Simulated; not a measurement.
Calculated with an electronic-structure code (gas phase, PBE0-D4/def2-TZVP geometries, no zero-point term in ΔE). CBS: MP2 limit from def2 TZ/QZ plus the TZ coupled-cluster correction, frozen cores. DFT in def2-TZVPP. B3LYP here is the variant with VWN-RPA as its local correlation; programs differ in this. One conformer a species, not always the lowest.

`CN(C)B[SiH3]` + `NCN[SiH3]` → `NC([SiH3])N[SiH3]` + `BN(C)C`  (formal exchange of groups at the Si–B bond)

| level | ΔE (kJ/mol) | difference from CCSD(T)/CBS |
| --- | --- | --- |
| r2SCAN-D4 | 12.6 | 1.5 |
| B3LYP-D4 | 9.5 | -1.6 |
| ωB97X-V | 11.4 | 0.3 |
| r2SCAN | 13.4 | 2.3 |
| HF/def2-TZVPP | 16.0 | 4.9 |
| MP2/def2-TZVPP | 7.3 | -3.8 |
| SCS-MP2/def2-TZVPP | 8.8 | -2.3 |
| CCSD/def2-TZVPP | 13.8 | 2.7 |
| SCS-MP2/def2-QZVPP | 8.0 | -3.1 |
| CCSD/CBS(def2) | 12.2 | 1.1 |
| CCSD(T)/CBS | 11.1 | 0 |

Largest T1 diagnostic among the species: 0.013.

The D4 term adds −7.1 kJ/mol with B3LYP and −3.6 kJ/mol with PBE0; it sums over pairs of atoms, weighted by their polarisabilities, and B3LYP, whose exchange is more repulsive, gets the larger term. In def2-TZVPP, CCSD(T) changes the Hartree–Fock value by −3.3 kJ/mol (the triples alone add −1.1 kJ/mol) and MP2 changes it by −8.7 kJ/mol.

CCSD(T)/CBS has its own doubt, a few kJ/mol and more with outer-core shells, so smaller differences from it don't rank the levels.

Wall-clock times of runs on species here (12 to 15 atoms): PBE0-D4/def2-TZVPP single point (4 runs), 2.4 to 8 s each on 2 to 4 threads, plus one NVIDIA H100 GPU for one of the runs; PBE0-D4/def2-TZVP vibrational analysis, 5 min on 2 threads. They ran on various AMD EPYC, Arm Neoverse and Intel Xeon processors (where recorded). Some hosts and some GPUs were shared, and the program was a development build.
